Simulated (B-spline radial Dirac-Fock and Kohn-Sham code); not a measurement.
## Ionisation cross sections of Th⁺ by electron impact

System: the Th⁺ ion, configuration 1s2 2s2 2p6 3s2 3p6 3d10 4s2 4p6 4d10 4f14 5s2 5p6 5d10 6s2 6p6 6d1 7s2.

Input file task.json (cfg lists n, l and occupation; rrms is the nuclear radius in fm):

```json
{"items": [{
  "Z": 90,
  "q": 1,
  "cfg": [[1, 0, 2], [2, 0, 2], [2, 1, 6], [3, 0, 2], [3, 1, 6], [3, 2, 10], [4, 0, 2], [4, 1, 6], [4, 2, 10], [4, 3, 14], [5, 0, 2], [5, 1, 6], [5, 2, 10], [6, 0, 2], [6, 1, 6], [6, 2, 1], [7, 0, 2]],
  "A": 232,
  "rrms": 5.7848,
  "do": "impact",
  "T": [10.0, 15.0, 20.0, 30.0, 40.0, 50.0, 70.0, 100.0, 150.0, 200.0, 300.0, 500.0, 1000.0, 2000.0, 3000.0, 5000.0, 10000.0, 15000.0, 20000.0, 30000.0, 50000.0, 100000.0, 200000.0, 300000.0, 1000000.0],
  "ie": 12.1
}]}
```

Command: `python xray2_run.py task.json out`

Model: the relativistic binary-encounter-Bethe (RBEB) model with Dirac-Fock orbital kinetic energies; direct ionisation only. Program: a radial finite-basis atomic code. For shells bound by less than 100 eV the term U + B of the denominator is divided by n when n is 3 or more, and by 2 for n = 1, 2 in singly charged ions. Excitation-autoionisation and multiple ionisation are left out; it is a semi-empirical estimate, least reliable for totals near the maximum.

Orbital inputs (open shells are filled statistically over j, and the NIST value is set on the highest orbital of the configuration average):

```tsv
subshell	N	B (eV)	source of B	U (eV)
1s	2	110442.9	Dirac-Fock −ε	162881.1
2s	2	20648.8	Dirac-Fock −ε	40287.9
2p1/2	2	19869.1	Dirac-Fock −ε	40095.6
2p3/2	4	16432.0	Dirac-Fock −ε	26171.5
3s	2	5262.3	Dirac-Fock −ε	12894.4
3p1/2	2	4909.3	Dirac-Fock −ε	12700.5
3p3/2	4	4113.6	Dirac-Fock −ε	9211.6
3d3/2	4	3553.4	Dirac-Fock −ε	8994.5
3d5/2	6	3391.5	Dirac-Fock −ε	8328.3
4s	2	1373.4	Dirac-Fock −ε	4363.2
4p1/2	2	1214.3	Dirac-Fock −ε	4198.7
4p3/2	4	1006.6	Dirac-Fock −ε	3174.1
4d3/2	4	751.0	Dirac-Fock −ε	2917.4
4d5/2	6	712.3	Dirac-Fock −ε	2717.3
4f5/2	6	375.8	Dirac-Fock −ε	2327.0
4f7/2	8	366.1	Dirac-Fock −ε	2259.6
5s	2	322.3	Dirac-Fock −ε	1270.4
5p1/2	2	259.2	Dirac-Fock −ε	1154.7
5p3/2	4	211.7	Dirac-Fock −ε	880.2
5d3/2	4	115.8	Dirac-Fock −ε	682.3
5d5/2	6	108.6	Dirac-Fock −ε	632.1
6s	2	63.65	Dirac-Fock −ε	299.6
6p1/2	2	43.05	Dirac-Fock −ε	243.5
6p3/2	4	34.35	Dirac-Fock −ε	176.3
6d3/2	0.4	12.96	Dirac-Fock −ε	82.30
6d5/2	0.6	12.55	Dirac-Fock −ε	74.92
7s	2	12.10	NIST ionisation energy	47.89
```

Inner-shell cross sections in barn (the model is not trusted for the total of d- and f-block atoms):

```tsv
T (eV)	K	L1	L2	L3	M4	M5
5000	–	–	–	–	967	1860
10000	–	–	–	–	2690	4610
15000	–	–	–	–	3140	5250
20000	–	–	0.254	29.5	3210	5310
30000	–	17.4	20.6	96.6	3050	4990
50000	–	39.7	43.8	155	2620	4240
100000	–	54.4	58.5	179	1970	3170
200000	1.12	56.7	60.3	172	1490	2380
300000	2.01	56.4	59.7	166	1310	2080
1e+06	4.66	61.1	64.2	170	1130	1800
```

Values without a named source are computed, but for edge energies of neutral atoms, which are taken from tables.
